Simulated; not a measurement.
Consider the formal exchange of groups at a C–C bond: `C/C(F)=C/Br` + `[NH2][GaH][CH2]F` → `[CH3][Ga]([NH2])[CH2]F` + `F/C=C/Br`.

Isolated molecules relaxed with PBE0-D4/def2-TZVP; ΔE leaves out vibrations. CCSD(T)/CBS is the MP2 limit (def2-TZVPP, def2-QZVPP) plus CCSD(T) − MP2 in def2-TZVPP, frozen cores. Double bonds are as drawn, so ΔE can hold a change between cis and trans. Functionals use def2-TZVPP. B3LYP here is the variant with VWN-RPA as its local correlation; programs differ in this. For Br, Ga outer-core shells are correlated without core-valence functions, which leaves a few kJ/mol of doubt a bond. Scalar relativity is left out up to krypton. One conformer a species, not always the lowest.

| level | ΔE (kJ/mol) | difference from CCSD(T)/CBS |
| --- | --- | --- |
| PBE0-D4 | -1.8 | 7.8 |
| B3LYP-D4 | -3.8 | 5.8 |
| ωB97M-V | -3.6 | 6.0 |
| B2PLYP | -5.6 | 4.0 |
| PBE | -3.0 | 6.6 |
| PBE0 | -1.9 | 7.7 |
| HF/def2-TZVPP | 0.6 | 10.2 |
| CCSD/def2-TZVPP | -7.9 | 1.7 |
| HF/def2-QZVPP | 1.2 | 10.8 |
| CCSD/CBS(def2) | -9.2 | 0.4 |
| CCSD(T)/CBS | -9.6 | 0 |

Largest T1 diagnostic among the species: 0.013.

In def2-TZVPP, CCSD(T) changes the Hartree–Fock value by −8.9 kJ/mol (the triples alone add −0.4 kJ/mol) and MP2 changes it by −9.5 kJ/mol.

CCSD(T)/CBS has its own doubt, a few kJ/mol and more with outer-core shells, so smaller differences from it don't rank the levels.

Wall times of runs on species here (6 to 12 atoms): PBE0-D4/def2-TZVPP single point (4 runs), 1.7 to 3.9 s each; wB97M-V/def2-TZVPP single point (4 runs), 6.5 to 14 s each; PBE0-D4/def2-TZVP relaxation (4 runs), 22 to 47 s each; CCSD(T)/def2-TZVPP single point (4 runs), 69 s to 6.1 min each. They ran on 2 to 4 threads of Arm Neoverse V1 or Arm Neoverse V2. The hosts were shared, so the times are rough. The program was a development build.
